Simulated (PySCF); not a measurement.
Dipole moment and polarisability of `N#CC1=C[S@](=O)CCC1`

C6H7NOS.
Cartesian coordinates in Å at the GFN2-xTB level; atoms count from 1:
```
atom  x, y, z in Å
N1     3.5183    0.7787    1.1422
C2     2.4483    0.6362    0.7572
C3     1.1322    0.4425    0.2650
C4     0.2930    1.4768    0.2327
S5    -1.4104    1.4356   -0.3858
O6    -2.1935    2.1697    0.6048
C7    -1.6257   -0.3763   -0.0468
C8    -0.5457   -1.1029   -0.8240
C9     0.8159   -0.9668   -0.1492
H10    0.5862    2.4580    0.5753
H11   -2.6241   -0.6370   -0.3945
H12   -1.5662   -0.5387    1.0281
H13   -0.5013   -0.6835   -1.8326
H14   -0.7906   -2.1631   -0.9161
H15    1.6048   -1.3256   -0.8160
H16    0.8512   -1.5947    0.7483
```

Level: PBE0/def2-SVPD (PySCF), static field, nuclei fixed, core orbitals frozen in the response. The polarisability tensor in these axes (au):

```
x   125.19  -8.96  11.20
y    -8.96  95.06   5.37
z    11.20   5.37  72.68
```

**Question.** Give the principal values, the mean and the anisotropy Δα = √{½[(α1 − α2)² + (α2 − α3)² + (α1 − α3)²]}.

**Answer.** Principal values 68.45, 95.22 and 129.25 au; mean 97.64 au = 14.47 Å³ = 16.10 × 10⁻⁴⁰ C²·m²/J; Δα = 52.78 au (54 % of the mean).

**Question.** What is the dipole moment, and where does it point?

**Answer.** (-1.32, -3.93, -2.54) D, 4.86 D in size, pointing from the negative to the positive side. Measured along this direction, the outermost atoms are H10 at the negative end and H14 at the positive end.

**Question.** How large is μ²/3kT at 273 K beside α?

**Answer.** In Gaussian units μ²/3kT = 209.06 Å³ against 14.47 Å³, a ratio of 14.45; the Debye molar polarisation (4π/3)N_A(α + μ²/3kT) is 563.9 cm³/mol, leaving out the vibrational part.

**Question.** Molar refractivity from α?

**Answer.** Lorentz–Lorenz: R = (4π/3)N_A α = 2.5225 cm³/(mol·Å³) × 14.47 Å³ = 36.5 cm³/mol, in the limit of long wavelengths.

**Question.** In TDDFT the mean static polarisability is Σ f/ω² over all singlet excitations (ω in hartree). How much of it do the 6 lowest give? Their energies (eV) and oscillator strengths: 3.97, 0.0319; 4.96, 0.0337; 5.75, 0.0350; 6.08, 0.2519; 6.16, 0.0037; 6.27, 0.0014.

**Answer.** They add up to 8.44 au, 8.6 % of the 97.64 au; the largest single term is 5.05 au, from the state at 6.08 eV. Terms in order: 1.50, 1.01, 0.78, 5.05, 0.07, 0.03 au. Higher excitations give the rest. The strengths listed sum to 0.358.

Isolated species at its GFN2-xTB geometry (one conformer only).

The run behind these numbers computed excited states as well. Time: 61 s wall (grids of density and orbitals included); peak memory 1.0 GiB. Hardware: one thread, Intel Xeon Platinum 8488C (x86_64), shared host with 192 logical CPUs at a one-minute load of 77.
